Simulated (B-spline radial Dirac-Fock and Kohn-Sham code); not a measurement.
**Photoemission from Rn at 6360 eV, detector at θ = 45°, φ = 0°**

System: neutral radon in the configuration [Xe] 4f14 5d10 6s2 6p6. Model: Dirac-Hartree-Slater photoionisation with a Latter tail; cross sections with all multipoles, angular parameters from the dipole term and its interference with E2. Program: a radial B-spline solver. Thresholds are tabulated edges, those marked * orbital energies of the model. For linearly polarised light dσ/dΩ = σ/(4π) [1 + β P₂(cos θ) + (δ + γ cos²θ) sin θ cos φ], with θ from the polarisation vector and φ the angle between the beam and the projection of the electron momentum on the plane normal to the polarisation. The dipole factor is 1 + βP₂ and the non-dipole term is the rest of the bracket. Open shells are filled statistically over j.

Input file task.json (cfg lists n, l and occupation; rrms is the nuclear radius in fm):

```json
{"items": [{
  "Z": 86,
  "q": 0,
  "cfg": [[1, 0, 2], [2, 0, 2], [2, 1, 6], [3, 0, 2], [3, 1, 6], [3, 2, 10], [4, 0, 2], [4, 1, 6], [4, 2, 10], [4, 3, 14], [5, 0, 2], [5, 1, 6], [5, 2, 10], [6, 0, 2], [6, 1, 6]],
  "A": 222,
  "rrms": 5.6915,
  "do": "xps",
  "hv": [50.8, 89.3, 96.4, 100, 139.0, 162.0, 200, 215.0, 217.0, 517.0, 707.0, 961.0, 1000, 1070.0, 1140.0, 1150.0, 1160.0, 1450.0, 1590.0, 1910.0, 2000, 2040.0, 3520.0, 3830.0, 4550.0, 5414.7, 6360.0, 8047.8, 9251.7, 12000],
  "edges": {"K": 98404.0, "L1": 18049.0, "L2": 17337.0, "L3": 14619.0, "M1": 4482.0, "M2": 4159.0, "M3": 3538.0, "M4": 3022.0, "M5": 2892.0, "N1": 1097.0, "N2": 929.0, "N3": 768.0, "N4": 567.0, "N5": 541.0, "N6": 238.0, "N7": 238.0, "O1": 214.0, "O2": 164.0, "O3": 127.0}
}]}
```

Run with: `python xray2_run.py task.json out`

```tsv
subshell	threshold (eV)	σ (kb)	β	γ	δ	dipole factor	non-dipole term	dσ/dΩ (kb/sr)
3s	4482.0	10.1	1.85	0.76	-0.002	1.462	+0.268	1.39
3p1/2	4159.0	14.9	1.50	0.12	0.009	1.376	+0.049	1.69
3p3/2	3538.0	31.3	1.58	-0.07	0.015	1.396	-0.013	3.44
3d3/2	3022.0	30.9	1.26	0.30	0.097	1.316	+0.176	3.67
3d5/2	2892.0	41.0	1.24	0.42	0.094	1.309	+0.213	4.97
4s	1097.0	3.17	1.88	0.07	-0.004	1.469	+0.023	0.376
4p1/2	929.0	4.02	1.68	0.02	-0.008	1.420	+0.002	0.455
4p3/2	768.0	7.69	1.75	0.03	0.014	1.437	+0.020	0.892
4d3/2	567.0	5.89	1.39	0.66	0.082	1.349	+0.290	0.769
4d5/2	541.0	7.80	1.29	0.72	0.085	1.322	+0.315	1.02
4f5/2	238.0	1.33	0.92	1.20	0.268	1.229	+0.614	0.196
4f7/2	238.0	1.64	0.88	1.21	0.275	1.221	+0.622	0.240
5s	214.0	0.776	1.88	-0.01	-0.004	1.470	-0.005	0.0905
5p1/2	164.0	0.887	1.70	0.05	-0.009	1.425	+0.012	0.101
5p3/2	127.0	1.63	1.77	0.07	0.014	1.442	+0.034	0.191
5d3/2	55.86*	0.915	1.41	0.71	0.078	1.352	+0.307	0.121
5d5/2	51.13*	1.19	1.29	0.77	0.083	1.322	+0.330	0.157
6s	25.25*	0.129	1.88	-0.02	-0.004	1.471	-0.010	0.0150
6p1/2	13.27*	0.112	1.70	0.06	-0.009	1.426	+0.014	0.0128
6p3/2	9.27*	0.176	1.77	0.08	0.014	1.443	+0.037	0.0208
```

Values without a named source are computed, but for edge energies of neutral atoms, which are taken from tables.
